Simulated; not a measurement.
Species: Kr. Configuration: [Kr]. All-electron calculation, scalar-relativistic Kohn-Sham, r2SCAN, spin-unpolarised, spherical densities, finite nucleus; meta-GGA in the generalised Kohn-Sham scheme; Fermi nuclear charge, rms radius 4.1884 fm. Program: a radial shooting solver on a logarithmic mesh with Libxc functionals.

Normalised radial functions P(r) = r R(r), r in bohr:

r	2p	3p	4p
0.002086	0.0069	0.0028	0.0008
0.002738	0.0113	0.0046	0.0013
0.003566	0.0183	0.0075	0.0021
0.00468	0.0302	0.0123	0.0035
0.006143	0.0494	0.0202	0.0057
0.007999	0.0795	0.0325	0.0092
0.0105	0.1287	0.0525	0.0149
0.01367	0.2032	0.0828	0.0235
0.01795	0.3202	0.1303	0.0370
0.02337	0.4879	0.1979	0.0562
0.03067	0.7322	0.2954	0.0839
0.03994	1.0477	0.4188	0.1188
0.05242	1.4457	0.5677	0.1606
0.06881	1.8761	0.7123	0.2006
0.0896	2.2398	0.7969	0.2224
0.1176	2.4334	0.7487	0.2046
0.1531	2.3314	0.4942	0.1261
0.201	1.8987	-0.0069	-0.0228
0.2617	1.2764	-0.6388	-0.2012
0.3436	0.6579	-1.2206	-0.3403
0.4474	0.2550	-1.4778	-0.3398
0.5872	0.0643	-1.3269	-0.1510
0.7708	0.0097	-0.8946	0.1802
1.004	0.0008	-0.4546	0.5199
1.317	0.0000	-0.1616	0.7471
1.715	0.0000	-0.0405	0.7717
2.252	0.0000	-0.0059	0.6228
2.932	0.0000	-0.0005	0.4047
3.848	0.0000	0.0000	0.2027
5.011	0.0000	0.0000	0.0784
6.577	0.0000	0.0000	0.0209

2p: eigenvalue -1659.1 eV, 0 radial nodes, <r> = 0.160 bohr, 90 % of the charge inside 0.261 bohr. 3p: eigenvalue -199.58 eV, 1 radial node at r = 0.200 bohr, <r> = 0.540 bohr, 90 % of the charge inside 0.822 bohr. 4p: eigenvalue -9.651 eV, 2 radial nodes at r = 0.194, 0.671 bohr, <r> = 1.93 bohr, 90 % of the charge inside 2.98 bohr.

The run behind this needed 0.14 s of wall time on one thread (processor not recorded).
